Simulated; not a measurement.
The strontium ion Sr+, configuration [Kr] 5s1.

All-electron calculation, scalar-relativistic Kohn-Sham, BLYP, spin-polarised, spherical densities, point nucleus; open shells are filled with parallel spins first (spin-orbit coupling, left out, can overturn this in heavy ions). Program: a radial shooting solver on a logarithmic mesh with Libxc functionals.

Energy parts (hartree):
| part | energy |
|---|---|
| total | -3179.76684 |
| kinetic | 3260.97723 |
| electron-nucleus | -7648.90924 |
| Hartree | 1313.43149 |
| exchange-correlation | -105.26632 |

Orbitals (lengths in bohr, moments of r in powers of bohr; <r^-3> diverges for s and p1/2):
| orbital | occ. | eigenvalue (hartree) | <r^4> | <r^-3> |
|---|---|---|---|---|
| 1s up | 1 | -586.0453 | 0.00001102 | - |
| 1s down | 1 | -586.0447 | 0.00001102 | - |
| 2s up | 1 | -79.55066 | 0.002122 | - |
| 2s down | 1 | -79.55022 | 0.002122 | - |
| 2p up | 3 | -70.72119 | 0.001527 | 1804 |
| 2p down | 3 | -70.72076 | 0.001527 | 1804 |
| 3s up | 1 | -12.48498 | 0.1215 | - |
| 3s down | 1 | -12.48422 | 0.1215 | - |
| 3p up | 3 | -9.63692 | 0.1403 | 279.1 |
| 3p down | 3 | -9.63612 | 0.1402 | 279.2 |
| 3d up | 5 | -4.93221 | 0.1876 | 35.26 |
| 3d down | 5 | -4.93132 | 0.1875 | 35.27 |
| 4s up | 1 | -1.72774 | 6.765 | - |
| 4s down | 1 | -1.72503 | 6.728 | - |
| 4p up | 3 | -1.06162 | 13.19 | 31.32 |
| 4p down | 3 | -1.05808 | 12.96 | 31.43 |
| 5s up | 1 | -0.31659 | 414.5 | - |

The highest occupied level is 5s up at -8.615 eV. Spin moment in Bohr magnetons: 1. Summed over all electrons, <r^2> = 43.29 bohr^2, which gives a Langevin (diamagnetic) susceptibility term of -34.3 x 10^-6 cm^3/mol. The density falls to 0.001 e/bohr^3 at r = 4.46 bohr.

Run on one thread of a shared host, so times are rough (Intel(R) Xeon(R) Platinum 8488C): 0.2 s of CPU time, 0.21 s wall, 14 iterations on 2602 mesh points.
